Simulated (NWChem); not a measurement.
|  | SMILES | formula | geometry optimised at |
|---|---|---|---|
| A | F[SiH2]C(F)F | CH3F3Si | PBE0/def2-SVP |
| B | F[SiH](F)CF | CH3F3Si | PBE0/def2-SVP |
| C | OC[SiH2]F | CH5FOSi | PBE0/def2-SVP |
| D | FC(F)(F)[SiH3] | CH3F3Si | PBE0/def2-SVP |

### Question
Rank by solvation free energy in water, lowest first, as NWChem gives it at PBE0/def2-SVP with SMD on gas-phase geometries. Flexible species stand in one conformer each, which need not be the lowest.

### Answer
C (-4.9 kcal/mol), B (-1.5 kcal/mol), A (-0.5 kcal/mol), D (2.6 kcal/mol)
